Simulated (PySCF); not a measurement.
This PySCF input asks for the NMR shieldings of `InChI=1S/C4H10B3Cl/c8-7-4-5-2-1-3-6-7/h5-6H,1-4H2`; the geometry comes from GFN2-xTB.

```python
import basis_set_exchange as bse
import numpy as np
from pyscf import gto, dft
from pyscf.prop import nmr

atoms = """
Cl    2.178973    1.686897    1.657460
B     1.341461    1.123862    0.261759
B    -0.065544    1.738810   -0.332364
C    -1.425979    0.958520   -0.134509
C    -1.382612   -0.418073    0.538100
C    -0.521217   -1.442497   -0.242612
B     0.996617   -1.316527    0.186539
C     1.906480   -0.194220   -0.435996
H    -0.144973    2.709166   -0.991799
H    -2.090824    1.603472    0.452432
H    -1.929602    0.856230   -1.101350
H    -2.402875   -0.804366    0.614183
H    -0.996777   -0.317589    1.555037
H    -0.910363   -2.439178   -0.024209
H    -0.684482   -1.265589   -1.307558
H     1.411778   -1.993957    1.049361
H     1.744677   -0.128566   -1.511600
H     2.966502   -0.350077   -0.244530
"""
names = dict.fromkeys(["Cl", "B", "C", "H"], "pcSseg-1")
basis = {el: gto.basis.parse(bse.get_basis(n, elements=[el], fmt="nwchem")) for el, n in names.items()}
mol = gto.M(atom=atoms, basis=basis, charge=0, verbose=0)
mf = dft.RKS(mol, xc="PBE0")
mf.grids.level = 2
mf.grids.alignment = dft.numint.BLKSIZE   # the property module wants whole blocks of grid points
mf.conv_tol = 1e-9
mf.kernel()

calc = nmr.RKS(mf)   # GIAO
C = mf.mo_coeff
Co = C[:, mf.mo_occ > 0]
resp = mf.gen_response(singlet=True, hermi=2)
def vind(x):   # induced exchange potential for any number of trial vectors
    d = np.einsum("pi,xij,qj->xpq", C, 2 * x.reshape(-1, C.shape[1], Co.shape[1]), Co, optimize=True)
    return np.einsum("xpq,pi,qj->xij", resp(d - d.transpose(0, 2, 1)), C, Co, optimize=True).ravel()
mo1, _ = nmr.rhf.solve_mo1(calc, with_cphf=vind)
sigma = calc.kernel(mo1)
for i, s in enumerate(sigma):   # ppm
    w = np.linalg.eigvalsh((s + s.T) / 2)
    print("%2d %-2s iso %8.1f  s11 %8.1f  s22 %8.1f  s33 %8.1f" % (i, mol.atom_pure_symbol(i), w.mean(), *w))
```

Q: Give the expected output.

A: 
```
 0 Cl iso    597.3  s11    331.6  s22    414.2  s33   1046.2
 1 B  iso      9.8  s11    -96.2  s22      7.9  s33    117.6
 2 B  iso     -1.6  s11   -100.4  s22    -29.2  s33    124.8
 3 C  iso    144.0  s11    112.3  s22    146.9  s33    172.8
 4 C  iso    165.3  s11    148.0  s22    161.1  s33    186.6
 5 C  iso    154.5  s11    138.7  s22    147.8  s33    176.9
 6 B  iso     13.3  s11    -58.6  s22    -23.4  s33    122.0
 7 C  iso    124.8  s11     47.0  s22    150.9  s33    176.5
 8 H  iso     22.5  s11     13.1  s22     25.6  s33     28.8
 9 H  iso     29.9  s11     25.1  s22     28.4  s33     36.3
10 H  iso     29.2  s11     25.4  s22     28.8  s33     33.5
11 H  iso     29.8  s11     24.0  s22     28.8  s33     36.7
12 H  iso     30.4  s11     27.8  s22     29.0  s33     34.4
13 H  iso     29.6  s11     26.2  s22     26.8  s33     35.6
14 H  iso     30.4  s11     27.9  s22     29.0  s33     34.2
15 H  iso     23.8  s11     17.6  s22     26.2  s33     27.6
16 H  iso     28.4  s11     25.6  s22     27.8  s33     31.8
17 H  iso     28.4  s11     26.1  s22     27.2  s33     32.0
```

These numbers come from an equivalent density-fitted implementation of the same equations, which agrees with the script to about 0.01 ppm for H and up to a few tenths of a ppm for heavy atoms, so last digits may differ.

Size and cost of the density-fitted run: 193 basis functions, 51 s wall time on 1 thread of an Arm Neoverse N1, shared host; peak memory 0.86 GiB.
